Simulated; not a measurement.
`C=C(Cl)[SiH2]C` and `C=C(Cl)Br` differ in one atom or group.

PBE0-D4/def2-TZVP geometries, multiplicity 1. Each molecule was computed in one conformer, which needn't be the lowest.

Scalar relativity is left out up to krypton. Spin–orbit coupling is left out; it splits and shifts lone-pair levels of the heavy atoms by tenths of an eV.

```json
{"property": "HOMO–LUMO gap (B3LYP/def2-TZVPP) / eV", "`C=C(Cl)[SiH2]C`": "6.46"}
{"property": "HOMO–LUMO gap (PBE/def2-TZVPP) / eV", "`C=C(Cl)[SiH2]C`": "4.79"}
{"property": "LUMO energy (PBE/def2-TZVPP) / eV", "`C=C(Cl)[SiH2]C`": "-1.60"}
{"property": "HOMO energy (PBE0/def2-TZVPP) / eV", "`C=C(Cl)[SiH2]C`": "-7.55"}
{"property": "HOMO energy (ωB97M-V/def2-TZVPP) / eV", "`C=C(Cl)[SiH2]C`": "-9.75"}
{"property": "HOMO–LUMO gap (PBE0/def2-TZVPP) / eV", "`C=C(Cl)[SiH2]C`": "6.91"}
```

Problem. What does the change do to each property? (An estimate is asked.)

Solution. The program gave:
| property | `C=C(Cl)Br` | shift |
| --- | --- | --- |
| HOMO–LUMO gap (B3LYP/def2-TZVPP) / eV | 6.41 | -0.05 |
| HOMO–LUMO gap (PBE/def2-TZVPP) / eV | 4.75 | -0.04 |
| LUMO energy (PBE/def2-TZVPP) / eV | -1.61 | -0.01 |
| HOMO energy (PBE0/def2-TZVPP) / eV | -7.52 | 0.03 |
| HOMO energy (ωB97M-V/def2-TZVPP) / eV | -9.68 | 0.07 |
| HOMO–LUMO gap (PBE0/def2-TZVPP) / eV | 6.86 | -0.05 |

The zero-point energy changes by -141.4 kJ/mol with -18 modes.

Positive LUMOs are unbound, so they and the gaps depend on the basis.

B3LYP here is the variant with VWN-RPA as its local correlation; programs differ in this.

Wall-clock times of runs on species here (6 to 12 atoms): PBE0-D4/def2-TZVPP single point (2 runs), 1.8 to 3.9 s each; B97M-V/def2-TZVPP single point (2 runs), 4 to 10 s each; wB97M-V/def2-TZVPP single point (2 runs), 6 to 14 s each; PBE0-D4/def2-TZVP relaxation (2 runs), 13 to 37 s each; PBE0-D4/def2-TZVP vibrational analysis (2 runs), 54 s to 3.2 min each. They ran on 2 to 4 threads of Arm Neoverse V2 (where recorded). Some hosts were shared with other jobs. The program was a development build.
